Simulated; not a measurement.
Reactions of CH6BNSi, SMILES `[SiH3]B1CN1`.

Computed with an electronic-structure code on PBE0-D4/def2-TZVP structures; ΔE is electronic, products minus reactants. CBS: MP2 limit from def2 TZ/QZ plus the TZ coupled-cluster correction, frozen cores. This one scheme is used for every species. DFT in def2-TZVPP. Each species was taken in one conformer, which may not be the lowest.

| reaction | CCSD(T)/CBS(def2) (kJ/mol) |
| --- | --- |
| `[SiH3]B1CN1` → `B1CN1` + `[SiH2]` | 235 |
| `[SiH3]B1CN1` + `C[SiH2]N` → `C[SiH2]N[SiH3]` + `B1CN1` | -58 |
| `[SiH3]B1CN1` + H–F → `FB1CN1` + SiH₄ | -106 |
| `[SiH3]B1CN1` → `BN1C[SiH2]1` | -62 |
| `[SiH3]B1CN1` + `Cl[SiH]1CN1` → `B1CN1` + `[SiH3][C@@H]1N[Si@H]1Cl` | -5 |
| `[SiH3]B1CN1` + CH₄ → `CB1CN1` + SiH₄ | ? |
| `[SiH3]B1CN1` + `N=C=C(O)F` → `OC(F)=C=N[SiH3]` + `B1CN1` | ? |
| `[SiH3]B1CN1` + `FC1=CC1Cl` → `[SiH3]C1=CC1Cl` + `FB1CN1` | -235 |
| `[SiH3]B1CN1` + `C=C[Si](O)(O)O` → `C=C[Si](O)(O)O[SiH3]` + `B1CN1` | ? |
| `[SiH3]B1CN1` + `ClBCl` → `ClB(Cl)B1CN1` + SiH₄ | -2 |

Q: Fill in the missing values. (Estimate.)

A: the program gave: `[SiH3]B1CN1` + CH₄ → `CB1CN1` + SiH₄: -2.7 kJ/mol; `[SiH3]B1CN1` + `N=C=C(O)F` → `OC(F)=C=N[SiH3]` + `B1CN1`: -49.6 kJ/mol; `[SiH3]B1CN1` + `C=C[Si](O)(O)O` → `C=C[Si](O)(O)O[SiH3]` + `B1CN1`: -104.2 kJ/mol.

Largest T1 diagnostic: 0.014, for `N=C=C(O)F`.

Wall times of runs on species here: PBE0-D4/def2-TZVP vibrational analysis (18 runs), 0.9 s to 3.7 min each. They ran on 2 to 4 threads of various AMD EPYC, Arm Neoverse and Intel Xeon processors (where recorded). Some shared hosts; development build.
